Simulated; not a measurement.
Species: Th IV. Configuration: [Rn] 5f1 (the NIST ground configuration).

Method: scalar-relativistic Kohn-Sham, SCAN, spin-unpolarised, spherical densities, finite nucleus; meta-GGA in the generalised Kohn-Sham scheme; Fermi nuclear charge, rms radius 5.7848 fm; computed with a radial shooting solver on a logarithmic mesh with Libxc functionals.

Energy parts (hartree):
| part | energy |
|---|---|
| total | -26436.1823 |
| kinetic | 30782.9830 |
| electron-nucleus | -66580.2322 |
| Hartree | 9815.6254 |
| exchange-correlation | -454.5585 |

Orbitals (lengths in bohr, moments of r in powers of bohr):
| orbital | occ. | eigenvalue (hartree) | <r^4> | <1/r> |
|---|---|---|---|---|
| 1s | 2 | -4044.255 | 2.203e-07 | 117.9 |
| 2s | 2 | -751.8108 | 0.00003045 | 27.81 |
| 2p | 6 | -629.4922 | 0.00002716 | 23.49 |
| 3s | 2 | -189.4881 | 0.001075 | 10.27 |
| 3p | 6 | -155.1784 | 0.001264 | 9.050 |
| 3d | 10 | -124.2338 | 0.0009775 | 8.409 |
| 4s | 2 | -48.42132 | 0.02200 | 4.468 |
| 4p | 6 | -37.15777 | 0.03025 | 3.957 |
| 4d | 10 | -25.39830 | 0.03859 | 3.572 |
| 4f | 14 | -12.85409 | 0.04697 | 3.220 |
| 5s | 2 | -11.18768 | 0.4182 | 1.985 |
| 5p | 6 | -7.76800 | 0.6879 | 1.720 |
| 5d | 10 | -4.04497 | 1.493 | 1.416 |
| 6s | 2 | -2.42244 | 10.31 | 0.8428 |
| 6p | 6 | -1.59527 | 21.87 | 0.6882 |
| 5f | 1 | -0.81035 | 17.91 | 0.8447 |

The highest occupied level is 5f at -22.051 eV. For comparison, the ionisation energy in NIST's Atomic Spectra Database is 28.65 eV (measured). In exact Kohn-Sham theory the highest level is minus the ionisation energy, but local and semilocal functionals leave it too shallow, through self-interaction and a potential that decays too fast; potentials with the right tail come closer. The density falls to 0.001 e/bohr^3 at r = 3.65 bohr.

Beside tabulated values, note that spin-unpolarised runs miss the spin-polarisation part of the exchange energy of open shells, and scalar-relativistic runs lack spin-orbit coupling.

Empty levels of this run are not shown, since the potential may be unsettled where no density lies.

Timing: the run behind this took 0.19 s on one thread (processor not recorded).
